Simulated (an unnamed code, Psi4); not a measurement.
Molecule: CH$_{3}$N (charge 0, singlet). SMILES: C=N
Geometry: optimised at B3LYP-D3(BJ)/def2-TZVP (unnamed code).

B3LYP/6-311+G** beside other levels, property by property. Terms: 6-311+G** with 5d; no spin-orbit coupling; non-relativistic; valence correlation only; open shells spin-unrestricted; each state is the SCF solution reached for its charge and spin; 6-31G* and kin with 6d, 5d where marked; no dispersion term unless named; atomisation electronic, to ground-state atoms. Basis-set limits of correlation are two-point, X^-3; Hartree-Fock from the larger set. First-principles rows: single points at B3LYP-D3(BJ) geometries (unnamed code), with unscaled harmonic terms from B3LYP/6-31G* at its own minima, enthalpies of formation by atomisation with measured atoms. Levels can end on unlike triplets.

Measured values: Active Thermochemical Tables 1.112 (ions: stationary electron), as tabulated in the package chemicals; NIST CCCBDB, as tabulated in the package chemicals; they hold spin-orbit and core effects, anharmonicity. Coupled cluster (unnamed code) is a level with limits of its own, used here on species with T1 under 0.025 (0.045 for open shells) and stable references: (a) CCSD(T)/CBS(cc-pVTZ,cc-pVQZ); (b) CCSD(T)/CBS(def2-TZVPPD,def2-QZVPPD).

```tsv
property	B3LYP/6-311+G** (unnamed code)	B3LYP/STO-3G (unnamed code)	B3LYP/6-31G* (unnamed code)	wB97X-D/6-31G* (Psi4)	to compare with
atomisation energy (kcal/mol)	438.0	473.1	436.4	433.8	437.7 coupled cluster (b)
enthalpy of formation at 298 K (kcal/mol)	22.7	-12.5	24.2	26.9	21.2 measured
vertical triplet-singlet gap, E(triplet) - E(singlet) (eV)	4.32	4.73	4.51	4.53	4.64 coupled cluster (b)
H-N bond dissociation enthalpy at 298 K, to C=[N] (CH2N) + H atom (kcal/mol)	84.7	95.4	83.0	84.3	87.9 measured
size of the dipole moment (D)	2.16	1.74	1.95	2.05	2.00 measured
proton affinity at N (heteroatom site), enthalpy at 298 K, to C=[NH2+] (kcal/mol)	207.6	240.7	210.1	212.5	207.7 coupled cluster (a)
```

As the rows show:
- atomisation energy: B3LYP/6-311+G** lies 0.3 kcal/mol above coupled cluster.
- enthalpy of formation at 298 K: B3LYP/6-311+G** lies 1.5 kcal/mol above the measured value.
- vertical triplet-singlet gap, E(triplet) - E(singlet): B3LYP/6-311+G** lies 0.32 eV below coupled cluster.
- H-N bond dissociation enthalpy at 298 K, to C=[N] (CH2N) + H atom: B3LYP/6-311+G** lies 3.2 kcal/mol below the measured value.
- size of the dipole moment: B3LYP/6-311+G** lies 0.16 D above the measured value.
- proton affinity at N (heteroatom site), enthalpy at 298 K, to C=[NH2+]: B3LYP/6-311+G** lies 0.1 kcal/mol below coupled cluster.

The properties are those with a value to compare with, at most eight drawn at random. No case is left out for the size of its miss. Left out are saddle points of the reference geometry, anions that the best level run finds unbound, excited spin states, species near biochemistry, cases with under five habitual levels, runs that failed or whose electronic state is in doubt, and table entries that another table contradicts.
